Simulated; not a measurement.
Someone proposes this structure and relaxes it. [boroxine]+ (intended: bonds 3 B–H, 6 B–O), bond B5-H9 stretched by 0.9 A.

```xyz
9

B     -0.7252     1.1828     0.2657
O     -1.4405     0.0273     0.2318
B     -0.8147    -1.1566    -0.0088
O      0.5270    -1.1802    -0.2359
B      1.2421    -0.0227    -0.2169
O      0.6159     1.1564     0.0418
H     -1.2589     2.1981     0.4945
H     -1.4282    -2.1516    -0.0115
H      3.2826    -0.0533    -0.5607
```
Charge +1, spin multiplicity 2.

Method: PBE0/def2-TZVP, unrestricted as run.

After 13 energy evaluations the energy has fallen by 37.0 kcal/mol and the intended bonds are there. Against the start: Newly counted as bonds: B5–H9 (2.07 → 1.23 Å). The end point (C2v): first-order saddle, 295i cm⁻¹. The lowest imaginary mode moves mainly B3, B1, H7, H8, O4. The symmetry of the start probably held the run here.
Followed downhill from there, the structure relaxes by a further 0.84 kcal/mol and now the bonds are those of the previous point (now against before: sorted bond angles differing by up to 11°). The end point (C2v): minimum.

Final geometry:
```xyz
9

B     -0.6874     1.3592     0.2845
O     -1.2322     0.0873     0.2196
B     -0.6743    -1.1387    -0.0264
O      0.6707    -1.1948    -0.2613
B      1.3580    -0.0140    -0.2319
O      0.6548     1.1315     0.0288
H     -1.2292     2.3782     0.5023
H     -1.3803    -2.1100    -0.0267
H      2.5411     0.0602    -0.4231
```

At the end point <S²> = 0.76. Bonds are judged by distance (1.2 times the sum of covalent radii, 1.32 for bridging hydrogen, 1.5 where pieces are held stiffly; atoms across a flat four-ring of two O, N, S or halogen bridges, and doubly bridged s-block atoms, are not joined).
